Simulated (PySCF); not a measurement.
Al(H)2(F)(NH3) (AlFH₅N), SMILES N.[F][AlH2] (of its parts, which are bonded in the computed structure), neutral, multiplicity 1.

Coordinates come from a B3LYP-D3(BJ)/def2-TZVP optimisation.

These are TDA-M06-2X/def2-SVPD (PySCF 2.14.0) values and carry that method's errors.

Vertical excitations. The molecule is in vacuum. State labels are in the subgroup Cs.

Computed lowest excited states:
```json
[
 {"state": "S1", "symmetry": "A\"", "energy (eV)": "6.38", "λ (nm)": "194", "f": "0.017", "main pairs": "HOMO→LUMO 87 %"},
 {"state": "S2", "symmetry": "A\"", "energy (eV)": "7.10", "λ (nm)": "175", "f": "0.021", "main pairs": "HOMO→LUMO+1 70 %, HOMO→LUMO+2 14 %"},
 {"state": "S3", "symmetry": "A\"", "energy (eV)": "7.73", "λ (nm)": "160", "f": "0.004", "main pairs": "HOMO→LUMO+2 75 %, HOMO→LUMO+1 12 %"},
 {"state": "S4", "symmetry": "A'", "energy (eV)": "7.93", "λ (nm)": "156", "f": "0.158", "main pairs": "HOMO−1→LUMO 91 %"},
 {"state": "S5", "symmetry": "A\"", "energy (eV)": "8.31", "λ (nm)": "149", "f": "0.340", "main pairs": "HOMO→LUMO+4 88 %"},
 {"state": "S6", "symmetry": "A'", "energy (eV)": "8.53", "λ (nm)": "145", "f": "0.025", "main pairs": "HOMO→LUMO+3 93 %"},
 {"state": "S7", "symmetry": "A\"", "energy (eV)": "8.82", "λ (nm)": "141", "f": "0.026", "main pairs": "HOMO→LUMO+5 87 %"},
 {"state": "S8", "symmetry": "A'", "energy (eV)": "8.91", "λ (nm)": "139", "f": "0.247", "main pairs": "HOMO−1→LUMO+1 66 %, HOMO−1→LUMO+2 18 %"},
 {"state": "S9", "symmetry": "A'", "energy (eV)": "9.09", "λ (nm)": "136", "f": "0.083", "main pairs": "HOMO→LUMO+6 87 %"},
 {"state": "S10", "symmetry": "A'", "energy (eV)": "9.33", "λ (nm)": "133", "f": "0.232", "main pairs": "HOMO−1→LUMO+2 71 %, HOMO−1→LUMO+1 13 %"},
 {"state": "T1", "symmetry": "A\"", "energy (eV)": "6.21", "λ (nm)": "200", "f": "0", "main pairs": "HOMO→LUMO 69 %, HOMO→LUMO+1 20 %"},
 {"state": "T2", "symmetry": "A\"", "energy (eV)": "6.84", "λ (nm)": "181", "f": "0", "main pairs": "HOMO→LUMO+1 51 %, HOMO→LUMO 21 %, HOMO→LUMO+2 14 %, HOMO→LUMO+5 8 %"},
 {"state": "T3", "symmetry": "A\"", "energy (eV)": "7.16", "λ (nm)": "173", "f": "0", "main pairs": "HOMO→LUMO+2 46 %, HOMO→LUMO+4 26 %, HOMO→LUMO 8 %, HOMO→LUMO+5 7 %"},
 {"state": "T4", "symmetry": "A'", "energy (eV)": "7.47", "λ (nm)": "166", "f": "0", "main pairs": "HOMO−1→LUMO 67 %, HOMO−1→LUMO+1 15 %"}
]
```
Triplets are in the Tamm–Dancoff approximation.
